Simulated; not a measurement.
Values are calculated unless marked as measured or tabulated.
Question: The mean radii <r> (bohr) of the occupied orbitals of an atom or ion are listed with their occupations. Level of theory: scalar-relativistic Kohn-Sham, SCAN, spin-polarised, spherical densities, finite nucleus; meta-GGA in the generalised Kohn-Sham scheme; Fermi nuclear charge, rms radius of each element as measured or else 0.836 A^(1/3) + 0.57 fm (a radial shooting solver on a logarithmic mesh with Libxc functionals).

| orbital | occ. | <r> |
|---|---|---|
| 1s up | 1 | 0.01504 |
| 1s down | 1 | 0.01504 |
| 2s up | 1 | 0.06323 |
| 2s down | 1 | 0.06323 |
| 2p up | 3 | 0.05799 |
| 2p down | 3 | 0.05799 |
| 3s up | 1 | 0.1630 |
| 3s down | 1 | 0.1630 |
| 3p up | 3 | 0.1659 |
| 3p down | 3 | 0.1659 |
| 3d up | 5 | 0.1507 |
| 3d down | 5 | 0.1507 |
| 4s up | 1 | 0.3565 |
| 4s down | 1 | 0.3565 |
| 4p up | 3 | 0.3812 |
| 4p down | 3 | 0.3812 |
| 4d up | 5 | 0.3986 |
| 4d down | 5 | 0.3986 |
| 4f up | 7 | 0.4072 |
| 4f down | 7 | 0.4072 |
| 5s up | 1 | 0.7701 |
| 5s down | 1 | 0.7707 |
| 5p down | 3 | 0.8704 |
| 5p up | 3 | 0.8703 |
| 5d up | 5 | 1.075 |
| 5d down | 5 | 1.070 |
| 6s up | 1 | 1.827 |
| 6s down | 1 | 1.801 |
| 6p up | 3 | 2.228 |
| 6p down | 1 | 2.250 |

Name the element and its charge. Open shells, if any, are filled with parallel spins first.

Answer: Z = 86, radon, charge +2: Rn2+ in [Hg] 6p4. The 1s radius gives Z: for a bare nucleus <r> = (2 gamma + 1)/(2Z) with gamma = sqrt(1 - (Z/c)^2), 0.01487 bohr for Z = 86, and screening makes it slightly larger (0.01504 here). The occupations add up to 84, and the charge is Z minus that.

Time and hardware: the run behind this took 0.5 s of wall time on one thread (processor not recorded).
